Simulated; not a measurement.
**Ligand exchange: KBr + C2HClF4 → KF + C2HBrClF3**

Species: KBr, singlet; C2HClF4 `FC(Cl)C(F)(F)F`, singlet; KF, singlet; C2HBrClF3 (1-bromo-2-chloro-1,1,2-trifluoroethane) `FC(Cl)C(F)(F)Br`, singlet. The partners trade Br for F: K–Br and C–F bonds give way to K–F and C–Br.

Shapes, held fixed at every level: PBE0-D4/def2-TZVP. Flexible molecules stand in one conformer, not always the lowest. Programs: an electronic-structure code. The zero-point and thermal change to 298 K, harmonic and unscaled (PBE0-D4/def2-TZVP), is -4.4 kJ/mol.

| level | kind | ΔH(298 K) (kJ/mol) | less CCSD(T)/def2-TZVPP |
| --- | --- | --- | --- |
| HF/def2-SVP | Hartree–Fock | +229.5 | +87.5 |
| PBE-D4/def2-TZVPP | GGA | +111.5 | -30.5 |
| B3LYP-D4/def2-TZVPP | global hybrid | +124.9 | -17.1 |
| r2SCAN0-D4/def2-TZVPP | global hybrid | +150.8 | +8.8 |
| MP2/def2-SVP | perturbation theory | +176.4 | +34.4 |
| MP2/def2-TZVPP | perturbation theory | +130.5 | -11.5 |
| CCSD/def2-SVP | coupled cluster or CI | +184.3 | +42.3 |
| CCSD(T)/def2-TZVPP | coupled cluster or CI | +142.0 | 0.0 |

The highest level, CCSD(T)/def2-TZVPP, gives ΔH(298 K) = +142.0 kJ/mol; the levels span +111.5 to +229.5. The column of differences is taken from that level and isn't an error. No measured value is set beside it here. Relativity is left out for Br. Outer-core shells of Br, K are correlated, in sets that cover them unevenly.

Cost: 24 timed runs behind this (inputs of 2 to 8 atoms) needed 0.25 s to 4 min of wall time each (median 3.3 s), on 2 to 4 threads of AMD EPYC 7R13 or Intel Xeon at 2.7 GHz (where recorded), plus one NVIDIA H100 GPU for 3 of the runs. Some hosts and some GPUs were shared, so the times are rough. The program was a development build.
